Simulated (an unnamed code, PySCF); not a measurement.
C4H10OSi, SMILES CC1([SiH2]O)CC1. Atoms are numbered in the order given.

```xyz
16

C     -0.2550    -1.1606    -1.4580
C     -0.5345    -0.2813    -0.2490
Si     0.7956     0.9625     0.1795
O      2.2819     0.2282     0.4207
C     -1.9715     0.1308     0.0154
C     -1.3206    -0.8893     0.9026
H      0.6782    -1.7322    -1.3263
H     -1.0719    -1.8823    -1.6275
H     -0.1470    -0.5577    -2.3751
H      0.3371     1.7020     1.3982
H      1.0247     1.9153    -0.9390
H      2.3162    -0.4524     1.1032
H     -2.1759     1.1240     0.4290
H     -2.7252    -0.2133    -0.6999
H     -1.6284    -1.9345     0.7969
H     -1.0772    -0.6007     1.9305
```
Charge 0, spin multiplicity 1.

Coordinates come from a B3LYP-D3(BJ)/def2-SVP optimisation. The structure was generated by enumeration, and PubChem lists no compound with its InChIKey, so it may never have been made. Other conformers were not sampled.

Two levels are set side by side: PBE-D3(BJ)/def2-SVP (unnamed code) and B3LYP-D3(BJ)/def2-SVP (unnamed code). Each level has its own optimised geometry; the coordinates shown are those of the second. Frequencies come from the Hessian of PySCF at each geometry. Differences are taken from unrounded values.

| quantity | B3LYP-D3(BJ) |
|---|---|
| mean bond length (Å) | 1.328 |
| bond C1–C2 (Å) | 1.521 |
| bond C2–Si3 (Å) | 1.871 |
| bond C2–C5 (Å) | 1.518 |
| bond C2–C6 (Å) | 1.521 |
| bond Si3–O4 (Å) | 1.675 |
| bond C5–C6 (Å) | 1.500 |
| bond C1–H7 (Å) | 1.102 |
| bond C1–H8 (Å) | 1.103 |
| bond C1–H9 (Å) | 1.103 |
| bond Si3–H10 (Å) | 1.497 |
| bond Si3–H11 (Å) | 1.487 |
| bond O4–H12 (Å) | 0.964 |
| bond C5–H13 (Å) | 1.095 |
| bond C5–H14 (Å) | 1.095 |
| bond C6–H15 (Å) | 1.095 |
| bond C6–H16 (Å) | 1.095 |
| highest harmonic wavenumber (cm⁻¹) | 3870 |
| mean harmonic wavenumber (cm⁻¹) | 1362 |
| zero-point energy (kcal/mol) | 81.78 |

What does PBE-D3(BJ) give, and how far is it from B3LYP-D3(BJ)? (The exact figures need the calculation; the answer reports its results.)


| quantity | PBE-D3(BJ) | PBE-D3(BJ) minus B3LYP-D3(BJ) |
|---|---|---|
| mean bond length (Å) | 1.336 | 0.008 |
| bond C1–C2 (Å) | 1.521 | 0.000 |
| bond C2–Si3 (Å) | 1.878 | 0.008 |
| bond C2–C5 (Å) | 1.523 | 0.005 |
| bond C2–C6 (Å) | 1.525 | 0.004 |
| bond Si3–O4 (Å) | 1.689 | 0.013 |
| bond C5–C6 (Å) | 1.504 | 0.004 |
| bond C1–H7 (Å) | 1.110 | 0.008 |
| bond C1–H8 (Å) | 1.111 | 0.008 |
| bond C1–H9 (Å) | 1.110 | 0.007 |
| bond Si3–H10 (Å) | 1.513 | 0.015 |
| bond Si3–H11 (Å) | 1.501 | 0.014 |
| bond O4–H12 (Å) | 0.973 | 0.009 |
| bond C5–H13 (Å) | 1.103 | 0.008 |
| bond C5–H14 (Å) | 1.102 | 0.008 |
| bond C6–H15 (Å) | 1.103 | 0.008 |
| bond C6–H16 (Å) | 1.103 | 0.008 |
| highest harmonic wavenumber (cm⁻¹) | 3760 | -110 |
| mean harmonic wavenumber (cm⁻¹) | 1325 | -37 |
| zero-point energy (kcal/mol) | 79.58 | -2.21 |

GGA bonds tend to be longer and softer than those of functionals with exact exchange. Differences between two approximate levels are no errors against the true value.
